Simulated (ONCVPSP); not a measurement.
Building the ONCV potential for Sb (PBE, scalar-relativistic).

The input file (ONCVPSP 4.0.1):

```
# ATOM AND REFERENCE CONFIGURATION
# atsym  z   nc   nv     iexc    psfile
  Sb 51.00    9    2        4      upf
#
#   n    l    f
    1    0    2.00
    2    0    2.00
    2    1    6.00
    3    0    2.00
    3    1    6.00
    3    2   10.00
    4    0    2.00
    4    1    6.00
    4    2   10.00
    5    0    2.00
    5    1    2.50
#
# PSEUDOPOTENTIAL AND OPTIMIZATION
# lmax
    2
#
#   l,   rc,      ep,       ncon, nbas, qcut
    0    1.80    0.00    3    7    4.20
    1    2.35    0.00    5    8    4.00
    2    2.55    0.02    4    7    3.90
#
# LOCAL POTENTIAL
# lloc, lpopt,  rc(5),   dvloc0
    0    5    1.80    0.00
#
# VANDERBILT-KLEINMAN-BYLANDER PROJECTORs
# l, nproj, debl
    0    0    1.00
    1    2    3.20
    2    2    2.30
#
# MODEL CORE CHARGE
# icmod, fcfact, rcfact
    2    0.25    0.95
#
# LOG DERIVATIVE ANALYSIS
# epsh1, epsh2, depsh
   -2.00    5.00    0.02
#
# OUTPUT GRID
# rlmax, drl
    6.00    0.01
#
# TEST CONFIGURATIONS
# ncnf
    4
# nvcnf
#   n    l    f
    2
    5    0    2.00
    5    1    3.00
#
    2
    5    0    2.00
    5    1    2.00
#
    2
    5    0    2.00
    5    1    1.00
#
    2
    5    0    1.00
    5    1    0.00
#
```

Command:

```bash
oncvpsp.x < Sb.dat > Sb.out
```

Output (shortened: citation, most of the input echo, consistency checks and plot data are left out):

```
ONCVPSP  (Optimized Norm-Conservinng Vanderbilt PSeudopotential)
scalar-relativistic version 4.0.1

#   n    l    f        energy (Ha)
    1    0    2.00    -1.1138682E+03
    2    0    2.00    -1.6962475E+02
    2    1    6.00    -1.5229199E+02
    3    0    2.00    -3.3375877E+01
    3    1    6.00    -2.7726343E+01
    3    2   10.00    -1.9107538E+01
    4    0    2.00    -5.6189177E+00
    4    1    6.00    -3.8899429E+00
    4    2   10.00    -1.3803885E+00
    5    0    2.00    -6.0965414E-01
    5    1    2.50    -3.0405809E-01

Reference configufation results
  iterations    25
  all-electron total energy (Ha)   -6.48133094D+03

Begin loop to  construct optimized pseudo wave functions
and semi-local pseudopoentials for all angular momenta

Calculating optimized projector #   1

 for l=   0

    Fraction of norm inside rc  0.324988
    Optimizing pswf for qcut=   4.19 a_B^-1,  ecut=   8.78 Ha
    Residual kinetic energy error=  1.18D-04 Ha
 ERROR pspot:  first pseudo wave function has node,          program will stop
 ERROR pspot: try changing psp parameters for this l
```

The run stopped because the optimised pseudo-wave of the first projector has a node, so the radial equation cannot be inverted for a potential.

The run took about 0.31 s on one core of a shared server CPU.
